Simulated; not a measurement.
The numbers below are computed, except where a source is named.
Species: Md. Configuration: [Rn] 5f13 7s1.5 7p0.5 (fractional occupations, a model configuration). Code: a radial shooting solver on a logarithmic mesh with Libxc functionals. Model: Dirac Kohn-Sham, PBE, spin-unpolarised, spherical densities, finite nucleus; open shells are shared between the two j in proportion to 2j + 1; Fermi nuclear charge, rms radius 5.89 fm (estimated from 0.836 A^(1/3) + 0.57 fm).

Radial electron density D(r) = 4 pi r^2 rho(r):

| r (bohr) | D(r) (e/bohr) |
|---|---|
| 0.002706 | 106.8 |
| 0.003817 | 136.2 |
| 0.005342 | 158.7 |
| 0.007535 | 166.5 |
| 0.01054 | 156.8 |
| 0.01487 | 144.0 |
| 0.02081 | 154.6 |
| 0.02936 | 189.0 |
| 0.04108 | 196.6 |
| 0.05795 | 166.6 |
| 0.08109 | 179.0 |
| 0.1144 | 193.8 |
| 0.1601 | 137.3 |
| 0.2258 | 144.8 |
| 0.3159 | 120.7 |
| 0.4457 | 58.14 |
| 0.6236 | 52.16 |
| 0.8727 | 34.32 |
| 1.231 | 17.96 |
| 1.723 | 7.681 |
| 2.43 | 2.205 |
| 3.4 | 0.7920 |
| 4.796 | 0.3585 |
| 6.711 | 0.1178 |
| 9.467 | 0.02698 |
| 13.25 | 0.003926 |
| 18.69 | 0.0001983 |

D(r) has 4 maxima, at r = 0.00730, 0.0364, 0.104, 0.251 bohr, and minima at 0.0157, 0.0643, 0.180 bohr, inside which lie 2.13, 10.76, 30.25 electrons.

Run time: the calculation behind this took 0.35 s (wall time) on one thread of Intel Xeon Platinum 8259CL. The host was shared, so the time is rough.
